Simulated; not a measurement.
The numbers below are computed, except where a source is named.
Ionisation ladder of promethium, from Pm44+ to Pm60+. Each ion is in the ground configuration listed by NIST, and IE = E(next ion) - E(this ion), with E = 0 for the bare nucleus. Level of theory: scalar-relativistic Kohn-Sham, BLYP, spin-polarised, spherical densities, finite nucleus; open shells are filled with parallel spins first (spin-orbit coupling, left out, can overturn this in heavy ions); Fermi nuclear charge, rms radius 4.962 fm (a radial shooting solver on a logarithmic mesh with Libxc functionals).

| species | configuration | E (hartree) | IE, Delta-SCF (eV) | -e(HOMO) (eV) | HOMO | IE, NIST (eV) | kind | error (eV) |
|---|---|---|---|---|---|---|---|---|
| Pm44+ | [Ne] 3s2 3p5 | -8280.1075 | 3660.1 | 3614.6 | 3p down | 3613 | theory | +47.1 |
| Pm45+ | [Ne] 3s2 3p4 | -8145.6025 | 3753.2 | 3708.4 | 3p down | 3718 | theory | +35.2 |
| Pm46+ | [Ne] 3s2 3p3 | -8007.6746 | 3876.5 | 3829.0 | 3p up | 3816 | theory | +60.5 |
| Pm47+ | [Ne] 3s2 3p2 | -7865.2165 | 3973.8 | 3926.6 | 3p up | 4056 | theory | -82.2 |
| Pm48+ | [Ne] 3s2 3p1 | -7719.1835 | 4069.6 | 4023.3 | 3p up | 4166 | theory | -96.4 |
| Pm49+ | [Ne] 3s2 | -7569.6300 | 4384.7 | 4343.4 | 3s | 4371 | theory | +13.7 |
| Pm50+ | [Ne] 3s1 | -7408.4965 | 4489.8 | 4447.3 | 3s up | 4476 | theory | +13.8 |
| Pm51+ | [Ne] | -7243.5007 | 10303.7 | 10176.0 | 2p | 10115 | theory | +188.7 |
| Pm52+ | [He] 2s2 2p5 | -6864.8478 | 10565.5 | 10438.6 | 2p down | 10378 | theory | +187.5 |
| Pm53+ | [He] 2s2 2p4 | -6476.5731 | 10823.1 | 10698.8 | 2p down | 10671 | theory | +152.1 |
| Pm54+ | [He] 2s2 2p3 | -6078.8323 | 11173.1 | 11039.9 | 2p up | 10942 | theory | +231.1 |
| Pm55+ | [He] 2s2 2p2 | -5668.2285 | 11444.6 | 11312.1 | 2p up | 11819 | theory | -374.4 |
| Pm56+ | [He] 2s2 2p1 | -5247.6488 | 11711.1 | 11581.8 | 2p up | 12136 | theory | -424.9 |
| Pm57+ | [He] 2s2 | -4817.2721 | 12558.4 | 12459.9 | 2s | 12532 | theory | +26.4 |
| Pm58+ | [He] 2s1 | -4355.7591 | 12822.1 | 12721.2 | 2s up | 12797.3 | theory | +24.9 |
| Pm59+ | [He] | -3884.5540 | 52293 | 51885 | 1s | 52144.3 | theory | +148.4 |
| Pm60+ | 1s1 | -1962.8349 | 53411 | 52999 | 1s up | 53346.3 | theory | +65.1 |

Reference values: NIST Atomic Spectra Database (exp. = measured, semi-emp. = semi-empirical, theory = theoretical value adopted there). The ionisation energy per charge of the ion left behind rises most, in proportion, at Pm59+ ([He]), from 217.32 to 871.54 eV. Open shells are spherical and high-spin; term and fine-structure splittings are not resolved. Spin-orbit splitting is averaged out at the scalar-relativistic level.

Cost: 17 timed runs behind this took 0.04 to 0.15 s of wall time each (median 0.1 s), on one thread (processor not recorded).
